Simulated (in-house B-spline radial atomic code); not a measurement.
Ionisation energies along the 53-electron series, configuration 1s2 2s2 2p6 3s2 3p6 3d10 4s2 4p6 4d10 4f5/2(6) 4f7/2(1), as differences of self-consistent energies. Dirac energy differences include first-order Breit, QED and recoil terms. NIST's values go from ground level to ground level; the uncertainty of those that are theory runs from under 0.1 % in few-electron ions to several per cent in heavy many-electron ones. Computed with a radial B-spline atomic code at the basis-set limit: Dirac-Hartree-Fock, jj configuration that fills j = l - 1/2 first, finite nuclei.

For ions that NIST doesn't list, the configuration is carried over from the isoelectronic series.

A number in brackets counts the electrons of a j subshell.

| ion | configuration after | ionisation energy (eV) | IE/(q+1)² (eV) | -ε less Coulomb ΔSCF (eV) | Breit and QED recoil part (eV) | tabulated value (eV) | tabulated kind | computed minus tabulated (eV) |
| --- | --- | --- | --- | --- | --- | --- | --- | --- |
| At32+ | [Kr] 4d10 4f5/2(6) | 1233.2 | 1.1324 | 2.9846 | 0.20194 | 1250 | tabulated theory | -16.8 |
| Rn33+ | [Kr] 4d10 4f5/2(6) | 1302.4 | 1.1267 | 2.9934 | 0.19503 | 1310 | tabulated theory | -7.6 |
| Fr34+ | [Kr] 4d10 4f5/2(6) | 1373.3 | 1.1211 | 3.0016 | 0.18695 | 1380 | tabulated theory | -6.7 |
| Ra35+ | [Kr] 4d10 4f5/2(6) | 1446.0 | 1.1157 | 3.0093 | 0.17764 | 1460 | tabulated theory | -14.0 |
| Ac36+ | [Kr] 4d10 4f5/2(6) | 1520.3 | 1.1105 | 3.0165 | 0.16709 | 1530 | tabulated theory | -9.7 |
| Th37+ | [Kr] 4d10 4f5/2(6) | 1596.4 | 1.1055 | 3.0233 | 0.15523 | 1600 | tabulated theory | -3.6 |
| Pa38+ | [Kr] 4d10 4f5/2(6) | 1674.1 | 1.1007 | 3.0296 | 0.14209 | 1670 | tabulated theory | 4.1 |
| U39+ | [Kr] 4d10 4f5/2(6) | 1753.6 | 1.096 | 3.0356 | 0.12755 | 1750 | tabulated theory | 3.6 |
| Np40+ | [Kr] 4d10 4f5/2(6) | ? | ? | ? | ? | ? | tabulated theory | ? |
| Pu41+ | [Kr] 4d10 4f5/2(6) | 1917.6 | 1.0871 | 3.0462 | 0.094357 | 1890 | tabulated theory | 27.6 |
| Am42+ | [Kr] 4d10 4f5/2(6) | 2002.1 | 1.0828 | 3.051 | 0.075608 | 1980 | tabulated theory | 22.1 |
| Cm43+ | [Kr] 4d10 4f5/2(6) | 2088.3 | 1.0787 | 3.0554 | 0.055441 | 2060 | tabulated theory | 28.3 |
| Bk44+ | [Kr] 4d10 4f5/2(6) | 2176.2 | 1.0747 | 3.0595 | 0.033715 | 2140 | tabulated theory | 36.2 |
| Cf45+ | [Kr] 4d10 4f5/2(6) | ? | ? | ? | ? | ? | tabulated theory | ? |
| Es46+ | [Kr] 4d10 4f5/2(6) | ? | ? | ? | ? | ? | tabulated theory | ? |
| Fm47+ | [Kr] 4d10 4f5/2(6) | 2450.1 | 1.0634 | 3.0699 | -0.040883 | 2390 | tabulated theory | 60.1 |
| Md48+ | [Kr] 4d10 4f5/2(6) | 2544.8 | 1.0599 | 3.0728 | -0.068993 | 2480 | tabulated theory | 64.8 |
| No49+ | [Kr] 4d10 4f5/2(6) | 2641.1 | 1.0564 | 3.0753 | -0.098787 | 2570 | tabulated theory | 71.1 |
| Lr50+ | [Kr] 4d10 4f5/2(6) | 2739.1 | 1.0531 | 3.0776 | -0.13033 | 2670 | tabulated theory | 69.1 |
| Rf51+ | [Kr] 4d10 4f5/2(6) | 2838.8 | 1.0499 | 3.0796 | -0.16361 | - | - | - |

Problem. Fill in the row of Np40+.

Solution. ionisation energy (eV): 1834.7; IE/(q+1)² (eV): 1.0915; -ε less Coulomb ΔSCF (eV): 3.0411; Breit and QED recoil part (eV): 0.1117; tabulated value (eV): 1820; computed minus tabulated (eV): 14.7.

Problem. Fill in the row of Cf45+.

Solution. ionisation energy (eV): 2265.9; IE/(q+1)² (eV): 1.0708; -ε less Coulomb ΔSCF (eV): 3.0633; Breit and QED recoil part (eV): 0.010438; tabulated value (eV): 2220; computed minus tabulated (eV): 45.9.

Problem. Fill in the row of Es46+.

Solution. ionisation energy (eV): 2357.1; IE/(q+1)² (eV): 1.0671; -ε less Coulomb ΔSCF (eV): 3.0667; Breit and QED recoil part (eV): -0.014412; tabulated value (eV): 2300; computed minus tabulated (eV): 57.1.

Run times: 40 timed runs behind this took 0.41 to 1.9 s of wall time each (median 0.74 s), on one thread (processor not recorded).
